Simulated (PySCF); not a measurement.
**Electron correlation in In- (indium, charge -1)**

[Kr] 4d10 5s2 5p2, high-spin 3P determinant. Computed with PySCF 2.14 in aug-cc-pwCVTZ-DK3, with the spin-free X2C one-electron Hamiltonian (Gaussian nucleus). Frozen: [Kr] 4d10; 4 electrons correlated.

```
  level  correlation energy (mhartree)
   CCSD                         -53.25
    (T)                          -2.18
CCSD(T)                         -55.43
```

Diagnostics: T1 = 0.015, D1 = 0.0354, largest double amplitude 0.074.

Cost of the coupled-cluster step: about 30 core-seconds, for 4 correlated electrons.
